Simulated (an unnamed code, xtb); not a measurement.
**Isomers of C5H10N2 in order of energy**

9 gas-phase structures of C5H10N2, from a drawn sample of its isomers (lower ones may exist). Each was relaxed with GFN2-xTB; where two conformers were screened, the lower at r2SCAN-D4/def2-SVP is listed:

A. `[H]/N=C/[C@@]1(C)CCN1`, a singlet
B. `[H]/N=C\[C@@]1(C)CCN1`, a singlet
C. `CC1=NN(C)CC1`, a singlet
D. `C=N/N=C(\C)CC`, a singlet
E. `N#CCCCCN`, a singlet
F. `[H]/N=C\C(C)=N\CC`, a singlet
G. `[H]/N=C/C(C)=N/CC`, a singlet
H. `C=CN1CCCN1`, a singlet
I. `NCC1=CCNC1`, a singlet

Estimate their order in r2SCAN-D4/def2-SVP energy at these geometries, lowest first.

Calculated order at r2SCAN-D4/def2-SVP: E (0.0), G (34.4), C (34.9), F (46.0), I (47.9), A (82.3), B (84.8), D (97.6), H (108.7) kJ/mol. Less than 1 kcal/mol parts G and C; F and I; A and B, so the order within those pairs means little.

Energies above the lowest of each column, in kJ/mol; the last columns are at B3LYP-D3(BJ)/def2-SVP geometries and were run for some of them only (a dash: not run or not comparable):

```
structure  GFN2-xTB  HF/STO-3G  r2SCAN-D4/def2-SVP  B3LYP-D3(BJ)/def2-SVP  CCSD(T)/def2-SVP + ΔMP2/def2-TZVPP
        E      82.8        8.2                 0.0                    0.0                                 0.0
        G      91.9      146.6                34.4                   39.4                                59.0
        C       0.0        0.0                34.9                   50.6                                   –
        F      91.7      140.5                46.0                      –                                   –
        I      69.3       68.6                47.9                   62.1                                   –
        A     101.0      114.4                82.3                      –                                   –
        B      97.7      105.5                84.8                      –                                   –
        D      87.0      222.0                97.6                      –                                   –
        H      83.4      104.4               108.7                      –                                   –
```

CCSD(T)/def2-SVP + ΔMP2/def2-TZVPP puts E lowest of those it was run on; GFN2-xTB picks C, HF/STO-3G picks C. Some further structures that were screened fall inside this span and aren't listed. Flexible structures stand in one conformer each, not always the lowest. Frequencies (GFN2-xTB) were run for E, G alone. ΔMP2 is the change of the MP2 energy from the smaller to the larger basis.

Over these structures GFN2-xTB departs from r2SCAN-D4/def2-SVP by 29.5 kJ/mol on average once a common shift is removed. The r2SCAN-D4/def2-SVP energy: about 1.6 s on a shared host (unnamed code).

Hardware used for the timed runs behind this: 4 threads of Arm Neoverse V2. The machines were shared, and the unnamed code was a development build.
